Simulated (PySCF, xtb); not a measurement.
C₂H₈FNSi, SMILES [C@H]([SiH2]F)(C)N. The values are those of a single conformer.

Harmonic wavenumbers (cm⁻¹) from xtb with GFN2-xTB at its own minimum, in rising order: 58, 141, 207, 227, 281, 304, 400, 523, 576, 671, 719, 751, 809, 916, 971, 1018, 1034, 1137, 1200, 1302, 1311, 1409, 1494, 1508, 1568, 2312, 2365, 2764, 3002, 3039, 3047, 3368, 3416.

Task: What does PBE0-D3(BJ)/def2-SVP (PySCF) give at its own minimum? (Estimate from the structure and the level; the computed values follow.)

Result: 86, 133, 227, 269, 272, 342, 423, 594, 695, 738, 838, 852, 920, 938, 953, 1009, 1052, 1156, 1213, 1333, 1346, 1392, 1458, 1478, 1633, 2242, 2263, 2940, 3041, 3126, 3151, 3523, 3615. Paired by order, the mean absolute difference is 61 cm⁻¹ and the zero-point energies are 62.7 and 64.7 kcal/mol.
